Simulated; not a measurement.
One change: `CC(=N)BCl` becomes `CC(=N)C[SiH3]`.

PBE0-D4/def2-TZVP geometries, multiplicity 1. Each molecule was computed in one conformer, which needn't be the lowest.

```
                                        property  `CC(=N)BCl`
             HOMO–LUMO gap (PBE/def2-TZVPP) / eV         2.83
             HOMO energy (B3LYP/def2-TZVPP) / eV        -7.45
               LUMO energy (PBE/def2-TZVPP) / eV        -3.33
              HOMO energy (PBE0/def2-TZVPP) / eV        -7.68
size of the dipole moment (B3LYP/def2-TZVPP) / D         2.19
           HOMO energy (ωB97M-V/def2-TZVPP) / eV       -10.04
```

Q: What does the change do to each property? (Best estimate.)

A: the program gave:
| property | `CC(=N)C[SiH3]` | shift |
| --- | --- | --- |
| HOMO–LUMO gap (PBE/def2-TZVPP) / eV | 4.83 | 2.00 |
| HOMO energy (B3LYP/def2-TZVPP) / eV | -7.21 | 0.24 |
| LUMO energy (PBE/def2-TZVPP) / eV | -1.10 | 2.23 |
| HOMO energy (PBE0/def2-TZVPP) / eV | -7.45 | 0.23 |
| size of the dipole moment (B3LYP/def2-TZVPP) / D | 2.33 | 0.14 |
| HOMO energy (ωB97M-V/def2-TZVPP) / eV | -9.86 | 0.18 |

With PBE0 the HOMO rises by 0.23 eV and the LUMO rises by 2.33 eV, so the gap widens by about 2.10 eV. PBE moves the HOMO by 0.23 eV and ωB97M-V by 0.18 eV. Dipoles are sizes alone; their direction can turn.

B3LYP here is the variant with VWN-RPA as its local correlation; programs differ in this.

Positive LUMOs are unbound, so they and the gaps depend on the basis.

Wall-clock times of runs on species here (10 to 14 atoms): PBE0-D4/def2-TZVPP single point (2 runs), 3.8 to 5.5 s each; B97M-V/def2-TZVPP single point, 5 s; wB97M-V/def2-TZVPP single point (2 runs), 15 to 18 s each; PBE0-D4/def2-TZVP relaxation (2 runs), 31 to 47 s each; PBE0-D4/def2-TZVP vibrational analysis, 91 s. They ran on 4 threads of Arm Neoverse N1 or Arm Neoverse V1 (where recorded). Some hosts were shared with other jobs. The program was a development build.
